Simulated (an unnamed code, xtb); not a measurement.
**Relative energy of two structures of CHF2GaSi+**

Structure a: a doublet given by its coordinates. Structure b: a doublet given by its coordinates. Both are isolated ions in the gas phase, relaxed with PBE0-D3(BJ)/def2-SVP.

a (Å):

| atom | x (Å) | y (Å) | z (Å) |
| --- | --- | --- | --- |
| C | 1.8823 | 1.2060 | 2.6255 |
| F | 0.8013 | 2.3736 | 0.2526 |
| F | -0.8247 | -1.0344 | 2.9025 |
| Ga | 0.4860 | 0.0337 | 2.7883 |
| Si | 1.9814 | 2.3533 | 1.3325 |
| H | 2.6629 | 1.1485 | 3.3946 |

Close contacts (Å): C1–Ga4 1.83, C1–Si5 1.73, F2–Si5 1.60, F3–Ga4 1.69, C1–H6 1.10.

b (Å):

```xyz
6

C     0.8735   -0.4462    0.7609
F    -0.6231    1.5881    2.1195
F     1.6945    2.3361    1.2036
Ga   -0.4253   -1.8090    0.9866
Si    0.6786    1.1430    1.3414
H     1.7664   -0.7836    0.2175
```

Close contacts (Å): C1–Ga4 1.90, C1–Si5 1.70, F2–Si5 1.58, F3–Si5 1.57, C1–H6 1.10.

Problem. Estimate E(b) − E(a) at the level CCSD(T)/def2-SVP + ΔMP2/def2-TZVPP.

Solution. Calculated at CCSD(T)/def2-SVP + ΔMP2/def2-TZVPP: E(b) − E(a) = −1.382 eV, so structure b lies lower.

The same difference at several levels:

```tsv
level	geometry	E(b) − E(a) (eV)	departure from the last row (eV)	job, with rough time for the two
PBE0-D3(BJ)/def2-SVP	PBE0-D3(BJ)/def2-SVP	−1.234	+0.148	optimisation, 60 s
HF/def2-SVP	PBE0-D3(BJ)/def2-SVP	−1.367	+0.015	part of the CCSD(T) run
MP2/def2-SVP	PBE0-D3(BJ)/def2-SVP	−1.116	+0.266	part of the CCSD(T) run
CCSD(T)/def2-SVP	PBE0-D3(BJ)/def2-SVP	−1.151	+0.231	single point
CCSD(T)/def2-SVP + ΔMP2/def2-TZVPP	PBE0-D3(BJ)/def2-SVP	−1.382		single point, 47 s
```

None of the levels shown reverses the order. The largest departure from CCSD(T)/def2-SVP + ΔMP2/def2-TZVPP is that of MP2/def2-SVP, 0.266 eV. Levels run at GFN2-xTB geometries aren't shown. The last row adds to CCSD(T) the change of the MP2 difference between the two basis sets, here −0.231 eV, a large step that makes the value less sure.

With harmonic frequencies from PBE0-D3(BJ)/def2-SVP (ideal gas, rigid rotor, one conformer each, 298.15 K, 1 atm): the zero-point term adds +0.014 eV; ΔH is −1.374 and ΔG −1.355 eV.

Open shells are spin-unrestricted. The correlated steps freeze 17 core orbitals; the filled d shell of Ga is correlated, in a basis made for valence electrons. Run with the unnamed code; the last row on 2 threads of Intel(R) Xeon(R) 6975P-C (Granite Rapids) on a shared host.
